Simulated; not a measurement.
`CC(F)(F)[SiH2]F` + `[SeH][SeH]` → `F[SiH2][SeH]` + `CC(F)(F)[SeH]`  (redistribution)

Gas-phase electronic energies from the program, PBE0-D4/def2-TZVP geometries. CCSD(T)/CBS adds triple-zeta CCSD(T) − MP2 to the extrapolated MP2 energy (def2 sets, frozen cores). For Se outer-core shells are correlated without core-valence functions, which leaves a few kJ/mol of doubt a bond. Scalar relativity is left out up to krypton. Each species was taken in one conformer, which may not be the lowest.

| species | HF/def2-TZVPP energy (Eh) |
| --- | --- |
| `CC(F)(F)[SiH2]F` | -666.13599 |
| `[SeH][SeH]` | -4800.86134 |
| `F[SiH2][SeH]` | -2790.11223 |
| `CC(F)(F)[SeH]` | -2676.89866 |

**Question.** Work out ΔE.

**Answer.** ΔE = (-2790.11223) + (-2676.89866) − (-666.13599) − (-4800.86134) = -0.01356 Eh = -0.37 eV. CCSD(T)/CBS gives -0.50 eV.

Largest T1 diagnostic among the species: 0.012.

In def2-TZVPP, CCSD(T) changes the Hartree–Fock value by −0.14 eV (the triples alone add −0.02 eV) and MP2 changes it by −0.21 eV.

Wall times of runs on species here: PBE0-D4/def2-TZVP vibrational analysis (3 runs), 17 to 83 s each. They ran on 2 to 4 threads of Arm Neoverse V2 or Intel Xeon Platinum 8581C (where recorded). Some shared hosts; development build.
